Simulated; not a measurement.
Species: Au3+. Configuration: [Kr] 4d10 4f14 5s2 5p5.75 5d8 6d0.25 (fractional occupations, a model configuration). Calculated with a radial shooting solver on a logarithmic mesh with Libxc functionals: Dirac Kohn-Sham, Wu-Cohen GGA, spin-unpolarised, spherical densities, point nucleus; open shells fill j = l - 1/2 first.

Unscreened Slater integrals over Kohn-Sham orbitals (hartree). Large and small components are both included. Empty in this configuration: 6s1/2.

| integral | value |
|---|---|
| F0(6d3/2,6d3/2) | 0.22391 |
| F2(6d3/2,6d3/2) | 0.12195 |
| F0(6d3/2,5d5/2) | 0.28394 |
| F2(6d3/2,5d5/2) | 0.066850 |
| G2(6d3/2,5d5/2) | 0.019750 |
| G4(6d3/2,5d5/2) | 0.016371 |
| F0(6d3/2,5d3/2) | 0.28485 |
| F2(6d3/2,5d3/2) | 0.065085 |
| G0(6d3/2,5d3/2) | 0.015467 |
| G2(6d3/2,5d3/2) | 0.019685 |
| F0(6d3/2,5p3/2) | 0.29160 |
| F2(6d3/2,5p3/2) | 0.052952 |
| G1(6d3/2,5p3/2) | 0.027588 |
| G3(6d3/2,5p3/2) | 0.019751 |
| F0(6d3/2,6s1/2) | 0.26789 |
| G2(6d3/2,6s1/2) | 0.053262 |
| F0(5d5/2,5d5/2) | 0.62774 |
| F2(5d5/2,5d5/2) | 0.32876 |
| F4(5d5/2,5d5/2) | 0.21889 |
| F0(5d5/2,5d3/2) | 0.63710 |
| F2(5d5/2,5d3/2) | 0.33339 |
| G2(5d5/2,5d3/2) | 0.33294 |
| G4(5d5/2,5d3/2) | 0.22177 |
| F0(5d5/2,5p3/2) | 0.70525 |
| F2(5d5/2,5p3/2) | 0.35490 |
| G1(5d5/2,5p3/2) | 0.43238 |
| G3(5d5/2,5p3/2) | 0.26832 |
| F0(5d5/2,6s1/2) | 0.46440 |
| G2(5d5/2,6s1/2) | 0.11386 |
| F0(5d3/2,5d3/2) | 0.64698 |
| F2(5d3/2,5d3/2) | 0.33880 |
| F0(5d3/2,5p3/2) | 0.71933 |
| F2(5d3/2,5p3/2) | 0.36648 |
| G1(5d3/2,5p3/2) | 0.45322 |
| G3(5d3/2,5p3/2) | 0.28130 |
| F0(5d3/2,6s1/2) | 0.46742 |
| G2(5d3/2,6s1/2) | 0.10570 |
| F0(5p3/2,5p3/2) | 0.82681 |
| F2(5p3/2,5p3/2) | 0.44593 |
| F0(5p3/2,6s1/2) | 0.48788 |
| G1(5p3/2,6s1/2) | 0.045098 |
| F0(6s1/2,6s1/2) | 0.40008 |

The calculation behind this took 0.3 s on one thread (processor not recorded).
